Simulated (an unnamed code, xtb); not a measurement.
Pulling on the Se4–H5 bond in AlH3Se (SMILES [AlH2][SeH]) (multiplicity 1 held, fragments rigid). Energies count from the point at 1.472 Å.
Geometry at that point (charge 0, multiplicity 1):
```xyz
5

Al     0.3641     0.0275    -1.5573
H     -0.6985    -0.5698    -2.5521
H      1.7454     0.6424    -1.9937
Se    -0.2012    -0.0305     0.6966
H      1.0606     0.6067     1.1072
```

```tsv
level	energy at R = 4.710 Å (kJ/mol)	cost
GFN2-xTB	342.6	-
R-HF/def2-SVP	726.8	-
U-HF/def2-SVP	243.1	-
R-MP2/def2-SVP	399.3	-
U-MP2/def2-SVP	324.3	-
R-SCS-MP2/def2-SVP	338.5	-
U-SCS-MP2/def2-SVP	327.7	-
R-CCSD/def2-SVP	376.5	-
U-CCSD/def2-SVP	327.4	-
R-CCSD(T)/def2-SVP	297.0	-
U-CCSD(T)/def2-SVP	330.4	-
R-CCSDT/def2-SVP	332.5	-
R-CCSDT(Q)/def2-SVP	328.5	-
CASSCF(4,3)/def2-SVP	297.5	-
SC-NEVPT2 on CASSCF(4,3)/def2-SVP	318.8	×2
FIC-NEVPT4(SD) on CASSCF(4,3)/def2-SVP	328.2	×1
FIC-MRCISD on CASSCF(4,3)/def2-SVP	326.9	-
FIC-MRCISD+Q on CASSCF(4,3)/def2-SVP	329.8	×1
```

The rows run from 243.1 (U-HF/def2-SVP) to 726.8 kJ/mol (R-HF/def2-SVP). In def2-SVP the value moves U-HF 243.1, U-MP2 324.3, U-CCSD 327.4, U-CCSD(T) 330.4, a shift of 87.3 from U-HF to U-CCSD(T). With the bond pulled this far, R-CCSD ends too high (376.5) and R-CCSD(T) too low (297.0, against 329.8 from FIC-MRCISD+Q): this is a failure of these methods on a closed-shell reference, not the bond's true energy.

Restricted levels (R-, RO-) in cc, def2 and unpolarised 6-31G sets keep to the state of the molecule at rest. Unrestricted levels (U-) break spin symmetry where that is lower. Active spaces are followed from a long bond inwards. Curves can end on different states.

Cores are frozen in the correlated methods. Filled d and f shells under p-block atoms count as core.

Doubts at one or more of the structures used: a restricted determinant that unrestricted orbitals would lower (R-HF/def2-SVP, R-MP2/def2-SVP, R-SCS-MP2/def2-SVP, R-CCSD/def2-SVP, R-CCSD(T)/def2-SVP, R-CCSDT/def2-SVP, R-CCSDT(Q)/def2-SVP); a spin-contaminated determinant (U-HF/def2-SVP, U-MP2/def2-SVP, U-SCS-MP2/def2-SVP, U-CCSD/def2-SVP, U-CCSD(T)/def2-SVP); other coupled-cluster roots lie near (R-CCSD/def2-SVP, R-CCSD(T)/def2-SVP, R-CCSDT/def2-SVP, R-CCSDT(Q)/def2-SVP); active orbitals that take no part (CASSCF(4,3)/def2-SVP, SC-NEVPT2 on CASSCF(4,3)/def2-SVP, FIC-NEVPT4(SD) on CASSCF(4,3)/def2-SVP, FIC-MRCISD on CASSCF(4,3)/def2-SVP, FIC-MRCISD+Q on CASSCF(4,3)/def2-SVP).

The values were computed with the unnamed code; xtb for the GFN methods.  The GFN methods have no spin term and hold the electronic entropy of 300 K.

Costs are rough ratios of core time to FIC-NEVPT4(SD) on CASSCF(4,3)/def2-SVP (about 3 s over the structures, on one shared machine, too short to rank the levels by cost); a dash marks a level with no comparable run of its own.
